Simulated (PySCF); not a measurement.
# Telling isomers of C$_{7}$H$_{7}$NO apart by NMR

Calculated, not measured (PySCF 2.14.0 with density-fitted response routines): geometry from GFN2-xTB, shieldings: GIAO PBE0/pcSseg-1. In vacuum, a single conformation, averaged over atoms made equivalent by symmetry, fast rotation or ring inversion, no relativistic terms.

Chemical shifts δ = σref − σ; 1H (σ = 31.72 ppm) and 13C (σ = 186.93 ppm) vs TMS, all at this level. Where no couplings were computed, multiplicities follow the n + 1 count of equivalent neighbours, and m marks all less simple cases (inequivalent or close neighbours, rings, F or P nearby). Shifts are as computed. Against solution values, carbons near 30 ppm lie about +3 ppm off and those near 130 ppm about +5 ppm. Of 1211 compounds with measured shifts, 218 miss one by over three times the rms of a fit or turn the order of signals round; such compounds aren't used in these exercises.

(1) Tabulate the signals of `C=N/C(C=O)=C/C#CC`, `CC(C)(C#N)c1cc1=O`, `CC(=O)c1ccncc1` and their relative energies.

(2) What is the quickest way to tell C=N/C(C=O)=C/C#CC from CC(C)(C#N)c1cc1=O?

(3) What is the quickest way to tell CC(C)(C#N)c1cc1=O from CC(=O)c1ccncc1?

(4) What is the quickest way to tell C=N/C(C=O)=C/C#CC from CC(=O)c1ccncc1?

Results:

(1) 
```tsv
SMILES	carbon types	δC	δH	E rel. (kcal/mol)
C=N/C(C=O)=C/C#CC	3×C 2×CH 1×CH2 1×CH3	189.7, 163.2, 157.4, 124.7, 112.5, 82.1, 6.6	10.39 (s, 1H), 7.69 (d, 1H), 7.51 (d, 1H), 6.57 (s, 1H), 2.42 (s, 3H)	73.2
CC(C)(C#N)c1cc1=O	4×C 1×CH 2×CH3	182.4, 156.6, 151.8, 126.0, 33.8, 27.8	8.76 (s, 1H), 1.69 (s, 6H)	60.7
CC(=O)c1ccncc1	2×C 4×CH 1×CH3	201.5, 157.2, 145.3, 126.4, 28.9	9.23 (d, 2H), 7.94 (d, 2H), 2.71 (s, 3H)	0.0
```

Energies are electronic energies at PBE0/pcSseg-1 on these geometries, without zero-point or thermal terms, each for the one conformer computed, which needn't be the lowest.

(2) Count the carbon signals: 7 against 6. The first has a C=N carbon (CH2) at 163.2 ppm, the second a quaternary sp3 carbon on an unsaturated ring (C) at 33.8 ppm. Their most deshielded carbons lie at 189.7 and 182.4 ppm. In the proton spectra the most deshielded non-exchanging signals are 10.39 (s, 1H) and 8.76 (s, 1H).

(3) Count the carbon signals: 6 against 5. The first has a quaternary sp3 carbon on an unsaturated ring (C) at 33.8 ppm, the second an aromatic CH at 126.4 ppm. Their most deshielded carbons lie at 182.4 and 201.5 ppm. In the proton spectra the most deshielded non-exchanging signals are 8.76 (s, 1H) and 9.23 (d, 2H).

(4) Count the carbon signals: 7 against 5. The first has a C=N carbon (CH2) at 163.2 ppm, the second a ketone carbonyl carbon (C) at 201.5 ppm. Their most deshielded carbons lie at 189.7 and 201.5 ppm. In the proton spectra the most deshielded non-exchanging signals are 10.39 (s, 1H) and 9.23 (d, 2H).

Time and hardware: 3 timed runs behind this (PBE0/pcSseg-1 NMR shielding; inputs of 16 atoms) took 24 s to 2.1 min of wall time each, on one thread of Intel Xeon at 2.5 GHz (where recorded). Some hosts were shared, so the times are rough.
